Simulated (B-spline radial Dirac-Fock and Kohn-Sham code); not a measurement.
Calculated with a radial B-spline solver, using Dirac-Fock (average of configuration) total-energy differences with a finite nucleus, the Breit interaction including its frequency dependence, and self-energy and vacuum-polarisation corrections. Electron correlation is not included.

Q: An atom or ion in its tabulated ground configuration has these computed binding energies (the last is its least bound level). Which is it?

```
level  binding energy (eV)
   1s             167136.6
   2s              40701.0
2p1/2              39825.3
2p3/2              32527.8
   3s              16450.7
```

A: Rf⁹²⁺: Z = 104 with 12 electrons, [Ne] 3s2. The hydrogen-like estimate √(E/Ry) = 110.8 for the K level lies 6.8 above Z (screening lowers it, relativity raises it); the outermost level, at 16450.7 eV, fixes the charge.
